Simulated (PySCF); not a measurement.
# What settings do to a single point of ReOF3

The sound run of ReOF3 (singlet) uses PySCF 2.14.0, RKS PBE, Re def2-SVP with ECP60, O def2-SVP, F def2-SVP; non-relativistic Hamiltonian with scalar-relativistic core potentials where named; density fitting; no spin-orbit coupling, grid (50, 194), threshold 1e-8 Eh and 55 cycles, at the relaxed geometry:

```xyz
5

Re    0.0470    0.0000   -0.0377
O     1.6818    0.0000   -0.4853
F    -0.0829    1.7697    0.4469
F    -1.7883    0.0000   -0.4642
F    -0.0829   -1.7697    0.4469
```

There Re1 has a Mulliken charge of 0.97 e and the dipole about the centre of mass is 0.06 D. Each run below changes one thing and starts from free metal ions and neutral atoms unless it says otherwise; with 55 cycles, smearing, a level shift and second-order steps follow where DIIS fails, and their cycles count. Energy shifts count from the sound run.

```json
{"change": "all coordinates × 0.94", "outcome": "converged", "cycles": "12", "energy shift (eV)": "1.19", "largest force component (eV/Å)": "8.27", "charge on Re1 (e)": "0.87", "dipole about the centre of mass (D)": "0.15"}
```

**Question.** One further run converged with energy shift (eV) 0.55, largest force component (eV/Å) 1.70, charge on Re1 (e) 0.92, dipole about the centre of mass (D) 0.01. Which change was it?
A. cycle limit 8
B. start from a density of up to 30 smeared cycles (not counted)
C. grid (15, 26)

**Answer.** C.

**Question.** And the other changes listed?

**Answer.** 
| change | outcome | cycles | energy shift (eV) | largest force component (eV/Å) | charge on Re1 (e) | dipole about the centre of mass (D) |
| --- | --- | --- | --- | --- | --- | --- |
| cycle limit 8 | not converged | 8 | – | – | – | – |
| start from a density of up to 30 smeared cycles (not counted) | converged | 9 | 0.0000 | 0.01 | 0.97 | 0.06 |

Unsound on purpose, so not properties of the compound: grid (15, 26).

Forces carry noise of the integration grid, about 0.01 to 0.03 eV/Å.

The gap of the closed shell is small, and it wasn't tested for a lower spin-broken solution at this geometry.

Cost: 6 timed runs behind this (inputs of 5 atoms; 1 unconverged or failed) lasted 1.2 to 18 s of wall time each (median 3 s), on 2 threads of Arm Neoverse V1. The hosts were shared, so the times are rough.
